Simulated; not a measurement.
Consider the ligand exchange at the Al–O bond: `[CH3][AlH][O]BN` + `N=C=O` → `[CH3][AlH][N]=C=O` + `NBO`.

Gas-phase electronic energies from the program, PBE0-D4/def2-TZVP geometries. CCSD(T)/CBS adds triple-zeta CCSD(T) − MP2 to the extrapolated MP2 energy (def2 sets, frozen cores). This one scheme is used for every species. DFT in def2-TZVPP. B3LYP here is the variant with VWN-RPA as its local correlation; programs differ in this. Each species was taken in one conformer, which may not be the lowest.

```tsv
level	ΔE (kJ/mol)	difference from CCSD(T)/CBS
PBE-D4	-7.3	1.7
r2SCAN-D4	-7.0	2.0
PBE0-D4	-11.3	-2.3
B3LYP-D4	-6.5	2.5
ωB97X-V	-9.6	-0.6
ωB97M-V	-9.0	0.0
B2PLYP	-8.1	0.9
PBE	-7.9	1.1
r2SCAN	-7.3	1.7
PBE0	-11.9	-2.9
MP2/def2-TZVPP	-11.6	-2.6
SCS-MP2/def2-TZVPP	-10.6	-1.6
CCSD(T)/def2-TZVPP	-9.7	-0.7
MP2/def2-QZVPP	-10.8	-1.8
SCS-MP2/def2-QZVPP	-10.0	-1.0
MP2/CBS(def2)	-10.9	-1.9
CCSD(T)/CBS	-9.0	0
```

Largest T1 diagnostic among the species: 0.018.

In def2-TZVPP, CCSD(T) changes the Hartree–Fock value by +6.4 kJ/mol (the triples alone add +1.1 kJ/mol) and MP2 changes it by +4.5 kJ/mol. From PBE to PBE0 (25 % exact exchange), in def2-TZVPP and without D4, ΔE moves by −3.9 kJ/mol.

CCSD(T)/CBS has its own doubt, a few kJ/mol and more with outer-core shells, so smaller differences from it don't rank the levels.

Wall-clock times of runs on species here (4 to 12 atoms): PBE-D4/def2-TZVPP single point (4 runs), 1.2 to 2.6 s each on 2 to 4 threads; PBE0-D4/def2-TZVP vibrational analysis (3 runs), 16 to 87 s each on 2 threads. The processor was Arm Neoverse V1 (where recorded). Some hosts were shared with other jobs. The program was a development build.
